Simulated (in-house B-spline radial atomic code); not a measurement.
Radial electron density of Ra⁵⁺, [Xe] 4f14 5d10 6s2 (6p3/2)3. Level of theory: Dirac-Hartree-Fock, average of the jj configuration, Fermi nucleus of rms radius 5.7211 fm; calculated with a radial B-spline atomic code at the basis-set limit.

Columns: r (bohr), 4πr²n(r) (electrons per bohr), bar.

```
0.000352    3.973 #
0.000439    5.546 #
0.000546    7.661 ##
 0.00068    10.53 ###
0.000847    14.38 ####
 0.00105    19.34 #####
 0.00131    25.99 #######
 0.00164    34.66 #########
 0.00204    45.18 ############
 0.00254    57.94 ###############
 0.00316    72.64 ###################
 0.00393    88.67 #######################
  0.0049      105 ###########################
  0.0061    119.3 ###############################
 0.00759    129.5 ##################################
 0.00945    133.4 ###################################
  0.0118    130.4 ##################################
  0.0147    123.1 ################################
  0.0182    117.5 ###############################
  0.0227    120.5 ###############################
  0.0283    135.6 ###################################
  0.0352    156.5 #########################################
  0.0439    168.4 ############################################
  0.0546    160.2 ##########################################
   0.068      141 #####################################
  0.0847    135.9 ####################################
   0.105    152.3 ########################################
   0.131    160.9 ##########################################
   0.163    133.9 ###################################
   0.204    99.71 ##########################
   0.253    101.3 ##########################
   0.316      114 ##############################
   0.393    93.61 ########################
   0.489     56.3 ###############
   0.609    37.22 ##########
   0.759    32.26 ########
   0.945     24.1 ######
    1.18    13.84 ####
    1.46    7.849 ##
    1.82    4.667 #
    2.27    2.291 #
    2.83   0.7194 
    3.52   0.1258 
    4.39  0.01011 
    5.46 0.0003327 
     6.8 3.377e-06
```

On this grid the curve has 4 maxima, near 0.00945, 0.0439, 0.131, 0.316 bohr.

The 6p3/2 radial function P(r) = rR(r), positive near the nucleus, with its small component Q(r) (sign convention: Q ≈ (P' + κP/r)/2c):

```
r (bohr)         P           Q
 0.00105  0.001115  -0.0001846
 0.00164  0.002527  -0.0004192
 0.00254  0.005558  -0.0009247
 0.00393   0.01193   -0.001995
  0.0061   0.02484   -0.004192
 0.00945   0.04872    -0.00836
  0.0147   0.08767    -0.01553
  0.0227    0.1339    -0.02532
  0.0352    0.1528    -0.03393
  0.0546   0.07399    -0.03133
  0.0847   -0.1188   -0.009254
   0.131   -0.2048     0.01698
   0.204   0.08755     0.01336
   0.316    0.2946    -0.01051
   0.489   -0.1873   -0.007959
   0.759   -0.4267    0.007815
    1.18    0.3571    0.004359
    1.82     0.868   -0.003634
    2.83    0.4417   -0.002838
    4.39    0.0565  -0.0004038
     6.8  0.001056  -7.944e-06
```

The calculation behind this took 1.4 s on one thread (processor not recorded).
